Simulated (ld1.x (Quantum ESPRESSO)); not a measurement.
## Cutoff test, iron, TM

```
Element                 : iron (Fe)
Generator               : ld1.x (Quantum ESPRESSO) 7.5
Type                    : norm-conserving Troullier–Martins (Kleinman–Bylander form)
Functional              : PBE
Relativity              : scalar-relativistic
Frozen core             : [Ne] 3s2
Valence charge          : 14
Reference configuration : 3p6 3d6 4s1.75 4p0.25
Partial waves           : 3p (bound): rc 1.15 bohr; 3d (bound): rc 1.15 bohr; 4s (bound): rc 1.75 bohr
Local potential         : the s channel
Core correction         : none
```

Occupied shells without a wave of their own: 4p. They enter only through the test configuration that unscreens the potential.

The pseudo-atom Hamiltonian at the reference potential is diagonalised in spherical Bessel functions j_l(qr) that vanish at 20 bohr, with q² up to the cutoff. All-electron valence levels (Ry): 3p -4.4474, 4p -0.1142, 3d -0.5849, 4s -0.4107.

Problem. How do the lowest levels (Ry) of each channel move with the cutoff, and are there ghosts?

Solution.

```csv
cutoff (Ry),p #1,p #2,d #1,s #1,s #2,f #1,Σ f·Δε (mRy)
8,-0.5503,-0.0074,0.0435,-0.3957,-0.0109,0.0979,27197.7
18,-2.6029,-0.0673,0.0435,-0.4062,-0.0119,0.0979,14848.7
30,-4.0433,-0.0766,0.0433,-0.4093,-0.0123,0.0979,6197.5
50,-4.4256,-0.0790,0.0417,-0.4105,-0.0124,0.0979,3891.3
80,-4.4467,-0.0793,-0.2288,-0.4106,-0.0124,0.0979,2141.3
120,-4.4473,-0.0793,-0.5583,-0.4107,-0.0124,0.0979,160.3
180,-4.4475,-0.0793,-0.5847,-0.4107,-0.0124,0.0979,1.3
300,-4.4475,-0.0793,-0.5849,-0.4107,-0.0124,0.0979,0.2
400,-4.4475,-0.0793,-0.5849,-0.4107,-0.0124,0.0979,0.0
```

Result: no extra level below or beside the all-electron valence levels (p, d, s, f tested); 10 mRy is reached at 160 Ry and 1 mRy at 230 Ry.

The potential misses its own reference levels by up to 0.5 eV. Its largest configuration-test error is -1243 meV.

Timing: the calculation behind this needed 3.1 s (wall time) on one thread (processor not recorded).
